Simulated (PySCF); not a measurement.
Isomers of C2H6O2Si, mass 90.014 u with the commonest isotopes. Level of theory: PySCF, PBE0-D3(BJ)/def2-SVP geometry optimisation, gas phase. One conformer each, none proved a minimum here; rigid rotors.

Task: Order these by rotational constant B, smallest first.
A. `[CH3:1][SiH2:2][O:3][CH:4]=[O:5]` with C1–Si2–O3–C4 180°, Si2–O3–C4–O5 0°
B. `[CH2:1]=[CH:2][SiH:3]([OH:4])[OH:5]` with C1–C2–Si3–O4 0°, C2–Si3–O4–H -92°, C2–Si3–O5–H -178°
C. `[CH2:1]1[CH2:2][O:3][SiH2:4][O:5]1` with O5–C1–C2–O3 -35°, C1–C2–O3–Si4 26°, C2–O3–Si4–O5 -10°, O3–Si4–O5–C1 -11°
D. `[O:1]=[C:2]([OH:3])[CH2:4][SiH3:5]` with O1–C2–O3–H 0°, O1–C2–C4–Si5 -91°
E. `[CH2:1]=[CH:2][O:3][SiH2:4][OH:5]` with C1–C2–O3–Si4 27°, C2–O3–Si4–O5 -68°, O3–Si4–O5–H 179°

Result: A (2206 MHz), D (2304 MHz), E (2888 MHz), B (3095 MHz), C (4906 MHz).

Task: Order these by dipole moment, largest first.
A. `[CH2:1]=[CH:2][SiH:3]([OH:4])[OH:5]` with C1–C2–Si3–O4 0°, C2–Si3–O4–H -92°, C2–Si3–O5–H -178°
B. `[O:1]=[C:2]([OH:3])[CH2:4][SiH3:5]` with O1–C2–O3–H 0°, O1–C2–C4–Si5 -91°
C. `[CH2:1]1[CH2:2][O:3][SiH2:4][O:5]1` with O5–C1–C2–O3 -35°, C1–C2–O3–Si4 26°, C2–O3–Si4–O5 -10°, O3–Si4–O5–C1 -11°
D. `[CH3:1][SiH2:2][O:3][CH:4]=[O:5]` with C1–Si2–O3–C4 180°, Si2–O3–C4–O5 0°
E. `[CH2:1]=[CH:2][O:3][SiH2:4][OH:5]` with C1–C2–O3–Si4 27°, C2–O3–Si4–O5 -68°, O3–Si4–O5–H 179°

Result: D (2.45 D), E (1.92 D), A (1.79 D), B (1.57 D), C (1.08 D).

Task: Order these by radius of gyration √(Σ m r²/M), smallest first.
A. `[CH2:1]1[CH2:2][O:3][SiH2:4][O:5]1` with O5–C1–C2–O3 -35°, C1–C2–O3–Si4 26°, C2–O3–Si4–O5 -10°, O3–Si4–O5–C1 -11°
B. `[CH2:1]=[CH:2][O:3][SiH2:4][OH:5]` with C1–C2–O3–Si4 27°, C2–O3–Si4–O5 -68°, O3–Si4–O5–H 179°
C. `[CH3:1][SiH2:2][O:3][CH:4]=[O:5]` with C1–Si2–O3–C4 180°, Si2–O3–C4–O5 0°

Result: A (1.379 Å), B (1.608 Å), C (1.713 Å).

| SMILES | point group | Ia (u·Å²) | Ib (u·Å²) | Ic (u·Å²) | κ | μa (D) | μb (D) | μc (D) |
| --- | --- | --- | --- | --- | --- | --- | --- | --- |
| C=CO[SiH2]O | C1 | 68.24 | 174.99 | 222.23 | -0.76 | 1.45 | 0.55 | 1.12 |
| C[SiH2]OC=O | – | 39.72 | 229.11 | 259.55 | -0.95 | 2.11 | 1.23 | 0.00 |
| C=C[SiH](O)O | C1 | 84.56 | 163.28 | 216.02 | -0.58 | 0.19 | 1.21 | 1.31 |
| O=C(O)C[SiH3] | C1 | 66.13 | 219.39 | 244.38 | -0.92 | 0.53 | 1.38 | 0.54 |
| C1CO[SiH2]O1 | C2 | 75.89 | 103.01 | 163.54 | 0.02 | 1.08 | 0.00 | 0.01 |

Time and hardware: 5 timed runs behind this (PBE0-D3(BJ)/def2-SVP geometry optimisation; inputs of 11 atoms) needed 26 to 56 s of wall time each (median 30 s), on one thread of various Arm Neoverse and Intel Xeon processors (where recorded). Some hosts were shared, so the times are rough.
